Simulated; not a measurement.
Consider the formal exchange of groups at the Sn–Cl bond: `[Cl][Sn]([Cl])([Cl])[Br]` + `C=COCCO` → `[OH][Sn]([Cl])([Cl])[Br]` + `C=COCCCl`.

Gas-phase electronic energies from the program, PBE0-D4/def2-TZVP geometries. CCSD(T)/CBS is the MP2 limit (def2-TZVPP, def2-QZVPP) plus CCSD(T) − MP2 in def2-TZVPP, frozen cores. def2 core potentials past Kr. For Br, Sn outer-core shells are correlated without core-valence functions, which leaves a few kJ/mol of doubt a bond. Scalar relativity is left out up to krypton. Each species was taken in one conformer, which may not be the lowest.

```csv
species,HF/def2-TZVPP energy (Eh)
`[Cl][Sn]([Cl])([Cl])[Br]`,-4164.50398
`C=COCCO`,-305.94024
`[OH][Sn]([Cl])([Cl])[Br]`,-3780.44284
`C=COCCCl`,-689.98122
```

Q: Work out ΔE.

A: ΔE = (-3780.44284) + (-689.98122) − (-4164.50398) − (-305.94024) = 0.02016 Eh = +0.55 eV. CCSD(T)/CBS gives +0.40 eV.

Largest T1 diagnostic among the species: 0.012.

In def2-TZVPP, CCSD(T) changes the Hartree–Fock value by −0.14 eV (the triples alone add −0.03 eV) and MP2 changes it by −0.17 eV. From PBE to PBE0 (25 % exact exchange), in def2-TZVPP and without D4, ΔE moves by +0.05 eV.

Wall-clock times of runs on species here (5 to 14 atoms): PBE0-D4/def2-TZVPP single point (4 runs), 1.8 to 10 s each on 2 to 4 threads, plus one NVIDIA H100 GPU for 2 of the runs; PBE0-D4/def2-TZVP vibrational analysis (2 runs), 66 s to 2.2 min each on 4 threads. They ran on AMD EPYC 7R13 or Arm Neoverse V2. The hosts and some GPUs were shared, and the program was a development build.
